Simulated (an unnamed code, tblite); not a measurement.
Removing an electron: ScMe3 (C3H9Sc). Charge 0, multiplicity 1. Geometry: PBE0-D4/def2-SVP. The unnamed code, gas phase; energy differences of separate SCF runs; the oxidised species was run as a doublet alone.

```xyz
13

Sc    0.001    0.001    0.002
C     0.574    1.392   -1.576
H    -0.158    1.427   -2.405
H     1.552    1.124   -2.021
H     0.686    2.426   -1.197
C     1.221   -0.175    1.801
H     1.654   -1.190    1.900
H     0.629   -0.007    2.721
H     2.066    0.538    1.822
C    -1.797   -1.212   -0.221
H    -2.007   -1.844    0.663
H    -1.724   -1.890   -1.093
H    -2.696   -0.589   -0.395
```

The xTB rows come from tblite. HOMO above LUMO, or a gap near zero within one spin, warns that the state may not be the lowest or that an electron is smeared out.

```json
{"level": "GFN1-xTB", "−HOMO (eV)": "10.54", "vertical IE (eV)": "13.28", "−LUMO (eV)": "9.40", "HOMO–LUMO gap (eV)": "1.14"}
{"level": "GFN2-xTB", "−HOMO (eV)": "9.01", "vertical IE (eV)": "11.81", "−LUMO (eV)": "7.56", "HOMO–LUMO gap (eV)": "1.45"}
```

Task: Estimate the rows for r2SCAN-D4/def2-TZVP, PBE0-D4/def2-TZVP.

Result: 
```tsv
level	−HOMO (eV)	vertical IE (eV)	−LUMO (eV)	HOMO–LUMO gap (eV)	remarks
r2SCAN-D4/def2-TZVP	5.65	8.31	2.42	3.23	gap within one spin near zero (+1 doublet)
PBE0-D4/def2-TZVP	6.72	8.57	1.79	4.93	–
```

Run but left out: PBE-D4/def2-TZVP (charge +1 doublet: an occupied level 0.09 eV above an empty one).  Raw xTB energy differences between charge states are shifted by several eV; the methods need an empirical correction for them.

Wall times with 13 atoms in the input: r2SCAN-D4/def2-TZVP single point in the unnamed code (2 runs), 7 to 29 s each on 4 threads; PBE0-D4/def2-TZVP single point in the unnamed code (2 runs), 6.5 to 31 s each on 4 threads. They ran on Intel Xeon at 2.5 GHz. The times give a sense of scale, and aren't a controlled comparison. The hosts were shared, and the unnamed code was a development build.
